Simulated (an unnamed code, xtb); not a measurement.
## Relative energy of two structures of C2H10BGaSi

We compare I, `[BH2][Ga]([CH3])[CH2][SiH3]`, a singlet, with II, a singlet given by its coordinates. Both are isolated molecules in the gas phase, relaxed with r2SCAN-D4/def2-SVP; the shapes shown needn't be the lowest conformers.

I (Å):

```
atom    x (Å)    y (Å)    z (Å)
   C   0.5787   0.6800   0.5483
   C  -1.9796  -1.2681  -0.2482
   B   1.1426  -2.8431   0.2317
  Ga  -0.0377  -1.1567   0.1593
  Si  -3.0374  -1.0369   1.2823
   H   1.2873  -3.4949   1.2427
   H   1.7380  -3.2599  -0.7379
   H  -0.0243   1.4285   0.0101
   H   0.4436   0.8677   1.6286
   H   1.6426   0.8430   0.3197
   H  -2.2407  -2.2274  -0.7260
   H  -2.2236  -0.4546  -0.9560
   H  -2.7708   0.2972   1.9073
   H  -4.5044  -1.1193   0.9914
   H  -2.7230  -2.0834   2.3072
```

II (Å):

```xyz
15

C    -0.0677   -1.0077   -0.5693
C    -2.6292   -1.5216    1.7139
B    -1.2010   -0.2529   -1.2386
Ga   -1.0409   -2.1856    0.7824
Si    0.8883   -0.2372    0.8467
H    -1.8229    0.5952   -0.6313
H    -1.5472   -0.5154   -2.3707
H     0.5446   -1.6760   -1.1944
H     0.5323   -1.0344    2.1056
H     2.3646   -0.3802    0.7003
H     0.4968    1.1667    1.1515
H    -0.3879   -3.5969    0.9250
H    -2.5643   -0.4377    1.8930
H    -3.5182   -1.6967    1.0845
H    -2.7855   -2.0384    2.6725
```

Close contacts (Å): C1–B3 1.52, C1–Ga4 2.04, C1–Si5 1.87, C2–Ga4 1.96, Ga4–Si5 2.74, C1–H8 1.10, C2–H13 1.10, C2–H14 1.10, C2–H15 1.10, B3–H6 1.21, B3–H7 1.21, Ga4–H12 1.56, Si5–H9 1.53, Si5–H10 1.49, Si5–H11 1.49.

Q: Estimate which is lower in electronic energy at CCSD(T)/def2-SVP + ΔMP2/def2-TZVPP, and by roughly how much.

A: The CCSD(T)/def2-SVP + ΔMP2/def2-TZVPP calculation puts structure II lower, by 16.4 kcal/mol.

Level by level:

| level | geometry | E(II) − E(I) (kcal/mol) | departure from the last row (kcal/mol) | job, with rough time for the two |
| --- | --- | --- | --- | --- |
| r2SCAN-D4/def2-SVP | r2SCAN-D4/def2-SVP | −17.1 | −0.7 | optimisation, 7.2 min |
| HF/def2-SVP | r2SCAN-D4/def2-SVP | −11.6 | +4.8 | part of the CCSD(T) run |
| MP2/def2-SVP | r2SCAN-D4/def2-SVP | −17.5 | −1.1 | part of the CCSD(T) run |
| CCSD(T)/def2-SVP | r2SCAN-D4/def2-SVP | −16.2 | +0.2 | single point |
| CCSD(T)/def2-SVP + ΔMP2/def2-TZVPP | r2SCAN-D4/def2-SVP | −16.4 |  | single point, 2.6 min |

The levels shown agree on the order. The largest departure from CCSD(T)/def2-SVP + ΔMP2/def2-TZVPP is that of HF/def2-SVP, 4.8 kcal/mol. Levels run at GFN2-xTB geometries aren't shown. The last row adds to CCSD(T) the change of the MP2 difference between the two basis sets, here −0.2 kcal/mol.

With thermal terms from frequencies at re-optimised GFN2-xTB minima (ideal gas, soft modes damped towards free rotors, one conformer each, 298.15 K, 1 atm): on the last row, ΔE + ΔZPE = −17.6, ΔH = −18.1, ΔG = −16.6 kcal/mol.

The correlated steps freeze 17 core orbitals; the filled d shell of Ga is correlated, in a basis made for valence electrons. Programs: unnamed code, xtb 6.7.1; the last row on 2 threads of Intel(R) Xeon(R) Processor @ 2.50GHz (Skylake/Cascade Lake) on a shared host.
